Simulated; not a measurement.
Charge is removed step by step from the 6d down level of Og, starting from [Rn] 5f14 6d(up 5, down 5) 7s2 7p6. Method: scalar-relativistic Kohn-Sham, LDA (Slater exchange, Perdew-Wang correlation), spin-polarised, spherical densities, point nucleus; computed with a radial shooting solver on a logarithmic mesh with Libxc functionals.

removed (e)  E - E(0) (eV)  eigenvalue (eV)  E minus straight line (eV)
0                    0.000          -36.131                       0.000
0.1                  3.667          -37.263                      -0.529
0.2                  7.449          -38.410                      -0.945
0.3                 11.345          -39.572                      -1.245
0.4                 15.359          -40.749                      -1.429
0.5                 19.490          -41.940                      -1.494
0.6                 23.742          -43.144                      -1.439
0.7                 28.114          -44.360                      -1.264
0.8                 32.608          -45.589                      -0.966
0.9                 37.226          -46.830                      -0.545
1                   41.968          -48.082                       0.000

Removing the whole electron costs 41.968 eV by Delta-SCF, against 36.131 eV from minus the eigenvalue at the starting occupation. Slater's transition state (half an electron removed) gives 41.940 eV. Integrating minus the eigenvalue over the occupation (Janak's theorem) gives 41.995 eV. In this scalar-relativistic scheme the density is built from large components alone, so the theorem holds only approximately. The mean slope of the eigenvalue, de/dn, is 12.0 eV per electron.

Timing: 11 timed runs behind this needed 0.43 to 0.52 s of wall time each (median 0.43 s), on one thread (processor not recorded).
